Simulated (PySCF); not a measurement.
Some computed properties have been withheld. Give your best values.

2,6-lutidine, C7H9N.
Atom-mapped SMILES: `[CH3:1][c:2]1[cH:3][cH:4][cH:5][c:6]([CH3:7])[n:8]1` (hydrogens: H9, H10, H11 on C1; H12 on C3; H13 on C4; H14 on C5; H15, H16, H17 on C7)

Cartesian coordinates in Å at the PBE0-D3(BJ)/def2-SVP level; atoms count from 1:
```xyz
17
C7H9N angstrom
C     -2.4393   -1.1678    0.2885
C     -1.2449   -0.2985    0.0231
C     -1.3923    1.0691   -0.2395
C     -0.2535    1.8300   -0.4781
C      0.9904    1.2094   -0.4486
C      1.0523   -0.1632   -0.1787
C      2.3671   -0.8854   -0.1328
N     -0.0465   -0.8858    0.0494
H     -3.1394   -1.1548   -0.5617
H     -2.9952   -0.8216    1.1742
H     -2.1073   -2.1991    0.4594
H     -2.3858    1.5231   -0.2555
H     -0.3349    2.9001   -0.6865
H      1.9061    1.7763   -0.6322
H      2.1907   -1.9487    0.0713
H      2.9088   -0.7897   -1.0869
H      3.0190   -0.4759    0.6551
```

```tsv
property	level	value
point group	PBE0-D3(BJ)/def2-SVP	?
rotational constants A, B, C	PBE0-D3(BJ)/def2-SVP	3.537, 1.902, 1.257 GHz
dipole moment	wB97X-D/def2-SVPD	?
HOMO energy	wB97X-D/def2-SVPD	?
LUMO energy	wB97X-D/def2-SVPD	?
lowest singlet excitation	TDDFT wB97X-D/def2-SVPD	?
strongest line among the 6 lowest singlet transitions	TDDFT wB97X-D/def2-SVPD	S6 at 7.28 eV (170 nm, f = 0.637)
static isotropic polarisability	wB97X-D/def2-SVPD	?
electronic spatial extent ⟨r²⟩ about the centre of nuclear charge	wB97X-D/def2-SVPD	978 bohr²
```

The electronic properties come from PySCF, for the isolated species, density fitting.

Task: What is the dipole moment?

Result: 1.61 D.

Task: Give the static isotropic polarisability.

Result: 88.9 au.

Task: Give the LUMO energy.

Result: 1.19 eV.

Task: What is the lowest singlet excitation?

Result: 5.18 eV (240 nm, f = 0.003).

Task: The HOMO energy?

Result: -8.79 eV.

Task: The point group?

Result: C2v.

With B = h/(8π²I), that is 505.379 GHz u Å² over I, the principal moments of inertia are 142.9, 265.7 and 402.2 u Å² (most abundant isotopes). The polarisability is 13.18 Å³ as a volume (1 au = 0.148185 Å³), or 1.53 au for each of the 58 electrons. The 6 singlets span 5.18 to 7.28 eV, and their oscillator strengths add up to 0.81.

Wall times with 17 atoms in the input: TDDFT wB97X-D/def2-SVPD, 99 s; PBE0-D3(BJ)/def2-SVP geometry optimisation, 2.8 min. They ran on one thread of AMD EPYC. The times give a sense of scale, and aren't a controlled comparison. The hosts were shared with other jobs.
